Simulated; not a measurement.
The cadmium ion Cd4+, 44 electrons, occupied as [Ar] 3d10 4s1.75 4p6 4d8.25 (fractional occupations, a model configuration).

All-electron calculation, Dirac Kohn-Sham, BP86, spin-unpolarised, spherical densities, finite nucleus; open shells are shared between the two j in proportion to 2j + 1; Fermi nuclear charge, rms radius 4.6087 fm. Program: a radial shooting solver on a logarithmic mesh with Libxc functionals.

Energy parts (hartree):
total: -5591.70650
kinetic: 5863.47407
electron-nucleus: -13477.12983
Hartree: 2175.90537
exchange-correlation: -153.95612

Orbitals (lengths in bohr, moments of r in powers of bohr; <r^-3> diverges for s and p1/2):
| orbital | occ. | eigenvalue (hartree) | <r^-3> | <1/r> | <r^4> | small-component weight |
|---|---|---|---|---|---|---|
| 1s1/2 | 2 | -976.4291 | - | 50.65 | 4.063e-06 | 3.10e-02 |
| 2s1/2 | 2 | -146.6882 | - | 11.69 | 0.0007158 | 6.51e-03 |
| 2p1/2 | 2 | -136.7093 | - | 11.68 | 0.0004645 | 6.53e-03 |
| 2p3/2 | 4 | -129.6329 | 3752 | 10.94 | 0.0005389 | 6.25e-03 |
| 3s1/2 | 2 | -29.01447 | - | 4.106 | 0.03297 | 1.85e-03 |
| 3p1/2 | 2 | -25.01474 | - | 4.012 | 0.03241 | 1.79e-03 |
| 3p3/2 | 4 | -23.75042 | 682.3 | 3.833 | 0.03646 | 1.72e-03 |
| 3d3/2 | 4 | -16.67135 | 105.7 | 3.673 | 0.03232 | 1.60e-03 |
| 3d5/2 | 6 | -16.41437 | 99.18 | 3.626 | 0.03355 | 1.58e-03 |
| 4s1/2 | 1.75 | -5.87901 | - | 1.598 | 1.089 | 4.88e-04 |
| 4p1/2 | 2 | -4.58102 | - | 1.484 | 1.453 | 4.33e-04 |
| 4p3/2 | 4 | -4.35866 | 120.1 | 1.428 | 1.638 | 4.12e-04 |
| 4d3/2 | 3.3 | -2.33064 | 12.96 | 1.160 | 3.989 | 2.87e-04 |
| 4d5/2 | 4.95 | -2.29983 | 12.08 | 1.147 | 4.149 | 2.81e-04 |

The highest occupied level is 4d5/2 at -62.582 eV. Summed over all electrons, <r^2> = 22.95 bohr^2, which gives a Langevin (diamagnetic) susceptibility term of -18.2 x 10^-6 cm^3/mol. The electron density at the nucleus is 1.595e+05 e/bohr^3.

Cost: the run behind this took 0.16 s of wall time on one thread (processor not recorded).
